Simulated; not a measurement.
Results of a calculation; reference values are marked as such.
Exchange energies: the exact (Fock) value of the Kohn-Sham orbitals and density-functional approximations, in hartree. Species: Sb3+ [Kr] 4d10 5s2; Al11+ [He]. Code: a radial shooting solver on a logarithmic mesh with Libxc functionals. Model: non-relativistic Kohn-Sham, exchange-only B88, spin-polarised, spherical densities, point nucleus. Every spin shell is full or empty, so the densities are truly spherical. Functionals are evaluated on that one density, not self-consistently.

| functional | Sb3+ | Al11+ |
|---|---|---|
| exact | -162.915 | -7.89296 |
| LDA | -155.06 | -6.7746 |
| B88 | -162.97 | -7.8337 |
| PBE | -162.23 | -7.7382 |
| PBEsol | -159.25 | -7.4009 |
| RPBE | -162.55 | -7.8712 |
| PW91 | -162.91 | -7.7618 |
| B86b | -162.92 | -7.8132 |
| APBE | -163.43 | -7.8601 |
| revTPSS | -161.43 | -7.8971 |
| SCAN | -163.19 | -7.8982 |
| TASK | -159.30 | -7.8982 |

Of two timed runs behind this, the shorter needed 0.05 s of wall time and the longer 0.19 s, on one thread (processor not recorded).
